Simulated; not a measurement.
Results of a calculation; reference values are marked as such.
Question: Species: Po4+. Configuration: [Hg] (the NIST ground configuration). Code: a radial shooting solver on a logarithmic mesh with Libxc functionals. Model: scalar-relativistic Kohn-Sham, PW91, spin-polarised, spherical densities, finite nucleus; Fermi nuclear charge, rms radius 5.5628 fm. Some entries of the table are withheld. Estimate them.

| orbital | occ. | eigenvalue (hartree) | <r> (bohr) |
|---|---|---|---|
| 1s | 2 | -3427.212 | 0.01554 |
| 2s | 2 | (1) | 0.06539 |
| 2p | 6 | -529.2167 | 0.05967 |
| 3s | 2 | -151.5886 | 0.1687 |
| 3p | 6 | -125.7691 | 0.1711 |
| 3d | 10 | -100.1705 | 0.1551 |
| 4s | 2 | (2) | 0.3701 |
| 4p | 6 | -27.94529 | 0.3954 |
| 4d | 10 | (3) | 0.4142 |
| 4f | 14 | (4) | 0.4288 |
| 5s | 2 | (5) | 0.8089 |
| 5p | 6 | -5.40005 | 0.9192 |
| 5d | 10 | -2.70334 | 1.156 |
| 6s | 2 | -1.98274 | 1.883 |

Answer: 
(1) 2s eigenvalue (hartree): -619.8583
(2) 4s eigenvalue (hartree): -36.40807
(3) 4d eigenvalue (hartree): -18.37715
(4) 4f eigenvalue (hartree): -7.87392
(5) 5s eigenvalue (hartree): -7.81305

Time and hardware: the run behind this took 0.31 s of wall time on one thread (processor not recorded).
